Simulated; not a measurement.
Reactions of C3H6AlF (`F[CH2][Al]1[CH2][CH2]1`).

Calculated with an electronic-structure code (gas phase, PBE0-D4/def2-TZVP geometries, no zero-point term in ΔE). CBS: MP2 limit from def2 TZ/QZ plus the TZ coupled-cluster correction, frozen cores. This one scheme is used for every species. Functionals use def2-TZVPP. Elements past krypton have def2 core potentials. For Br, I outer-core shells are correlated without core-valence functions, which leaves a few kJ/mol of doubt a bond. Scalar relativity is left out up to krypton. One conformer a species, not always the lowest. Close contacts that the SMILES don't draw, and that count in the energies: Al···F 2.09 Å in `F[CH2][Al]1[CH2][CH2]1`; Al···I 2.87 Å in `I[CH2][Al]1[CH2][CH2]1`.

```csv
reaction,B2PLYP (kJ/mol),HF/CBS(def2) (kJ/mol)
`F[CH2][Al]1[CH2][CH2]1` + `CNBO` → `CNBOCF` + `[CH2]1[CH2][AlH]1`,19,-1
`F[CH2][Al]1[CH2][CH2]1` + `CCCI` → `I[CH2][Al]1[CH2][CH2]1` + `CCCF`,-53,-60
`F[CH2][Al]1[CH2][CH2]1` → `[CH2]1[CH2][AlH]1` + `[CH]F`,368,309
`F[CH2][Al]1[CH2][CH2]1` + H₂ → `[CH2]1[CH2][AlH]1` + fluoromethane,-54,-86
`F[CH2][Al]1[CH2][CH2]1` + HI → `I[CH2][Al]1[CH2][CH2]1` + H–F,-83,-69
`F[CH2][Al]1[CH2][CH2]1` + H₂ → `[CH3][Al]1[CH2][CH2]1` + H–F,-147,-157
`F[CH2][Al]1[CH2][CH2]1` + H₂O → `[OH][Al]1[CH2][CH2]1` + fluoromethane,-163,-182
`F[CH2][Al]1[CH2][CH2]1` + NH₃ → `[NH2][Al]1[CH2][CH2]1` + fluoromethane,-119,-137
`F[CH2][Al]1[CH2][CH2]1` + HBr → `[Br][Al]1[CH2][CH2]1` + fluoromethane,-191,-216
`F[CH2][Al]1[CH2][CH2]1` + `O[SiH2][SiH3]` → `FCO[SiH2][SiH3]` + `[CH2]1[CH2][AlH]1`,16,-6
```

Q: Give the CCSD(T)/CBS values in the same order. (Estimate.)

A: the program gave: 21, -56, 369, -50, -104, -153, -155, -116, -190, 18 kJ/mol.

Largest T1 diagnostic: 0.018, for `[CH]F`.

Wall-clock times of runs on species here (2 to 13 atoms): PBE0-D4/def2-TZVPP single point (21 runs), 0.05 to 4.4 s each; PBE0-D4/def2-TZVP vibrational analysis (17 runs), 0.15 s to 3.5 min each. They ran on 2 to 4 threads of various AMD EPYC, Arm Neoverse and Intel Xeon processors (where recorded). Some hosts were shared, and the program was a development build.
